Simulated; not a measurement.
## Cost against result

The pair of C2H3O2⁻ (SMILES CC(=O)[O-], atoms 1–7) and CH6OSi (SMILES CO[SiH3], atoms 8–16), both closed shells, in one local arrangement (a lower one may exist), relaxed at PBE0-D4/def2-TZVPD:

```json
{"atom": "C1", "x (Å)": "-0.6854", "y (Å)": "0.1305", "z (Å)": "-1.8019"}
{"atom": "C2", "x (Å)": "0.7890", "y (Å)": "0.0240", "z (Å)": "-1.4423"}
{"atom": "O3", "x (Å)": "1.0819", "y (Å)": "-0.5383", "z (Å)": "-0.3203"}
{"atom": "O4", "x (Å)": "1.6266", "y (Å)": "0.4548", "z (Å)": "-2.2263"}
{"atom": "H5", "x (Å)": "-0.8093", "y (Å)": "0.8218", "z (Å)": "-2.6349"}
{"atom": "H6", "x (Å)": "-1.2863", "y (Å)": "0.4460", "z (Å)": "-0.9461"}
{"atom": "H7", "x (Å)": "-1.0507", "y (Å)": "-0.8581", "z (Å)": "-2.0924"}
{"atom": "C8", "x (Å)": "0.1954", "y (Å)": "1.3992", "z (Å)": "1.3782"}
{"atom": "O9", "x (Å)": "-0.4827", "y (Å)": "0.1988", "z (Å)": "1.5829"}
{"atom": "Si10", "x (Å)": "-0.0464", "y (Å)": "-1.3409", "z (Å)": "1.0208"}
{"atom": "H11", "x (Å)": "-0.1502", "y (Å)": "2.1193", "z (Å)": "2.1316"}
{"atom": "H12", "x (Å)": "0.0018", "y (Å)": "1.8356", "z (Å)": "0.3884"}
{"atom": "H13", "x (Å)": "1.2823", "y (Å)": "1.2934", "z (Å)": "1.4716"}
{"atom": "H14", "x (Å)": "-0.7309", "y (Å)": "-2.0616", "z (Å)": "-0.1163"}
{"atom": "H15", "x (Å)": "-0.9656", "y (Å)": "-1.9620", "z (Å)": "2.0989"}
{"atom": "H16", "x (Å)": "1.2301", "y (Å)": "-1.9627", "z (Å)": "1.5081"}
```

Interaction energies are counterpoise-corrected; the time is that of the whole pair.

Basis: as named in each row; cores frozen in the correlated methods. B3LYP uses VWN-RPA correlation. Extrapolation: Hartree–Fock as exp(−7.88 √X), correlation as X^−2.97.

Times are rough, for one single point on 2 threads of a shared host (AMD EPYC 7R13), with one NVIDIA H100 (or a share of it) where marked.

The estimate by CCSD(T) at an estimated basis limit (MP2 extrapolated from triple and quadruple zeta, plus CCSD(T) − MP2 in triple zeta) is -1.938 eV.

```tsv
method	basis	time (s)	interaction energy (eV)	method less estimate
HF	STO-3G	under 1	-0.730	1.207
PBE-D4	STO-3G	1	-0.784	1.154
SPW92	def2-SVP	1	-2.076	-0.139
B3LYP-D4	6-31G	2	-1.451	0.487
PBE-D4	def2-SVP	2	-1.730	0.207
PBE0-D4	def2-SVP	3	-1.889	0.048
CCSD(T)	def2-SVP	3 (H100)	-1.583	0.355
B3LYP-D4	def2-TZVPPD	4 (H100)	-1.817	0.120
revPBE-D4	def2-TZVPPD	4 (H100)	-1.780	0.158
r2SCAN-D4	def2-TZVPPD	4 (H100)	-1.925	0.012
PBE0-D4	def2-TZVPPD	5 (H100)	-1.918	0.020
PBE-D4	def2-TZVPPD	5 (H100)	-1.772	0.166
BLYP-D4	def2-TZVPPD	6 (H100)	-1.682	0.255
HSE06-D4	def2-TZVPPD	6 (H100)	-1.905	0.032
B97M-V	def2-TZVPPD	8 (H100)	-1.987	-0.050
wB97X-V	def2-TZVPPD	8 (H100)	-1.914	0.024
wB97M-V	def2-TZVPPD	8 (H100)	-1.955	-0.017
wB97M-V	def2-SVP	10	-1.907	0.031
B2PLYP	def2-TZVPPD	10 (H100)	-1.678	0.260
MP2	def2-QZVPPD	11 (H100)	-1.916	0.022
CCSD(T)	def2-TZVPPD	47 (H100)	-1.831	0.106
```

T1 diagnostic: at most 0.018.
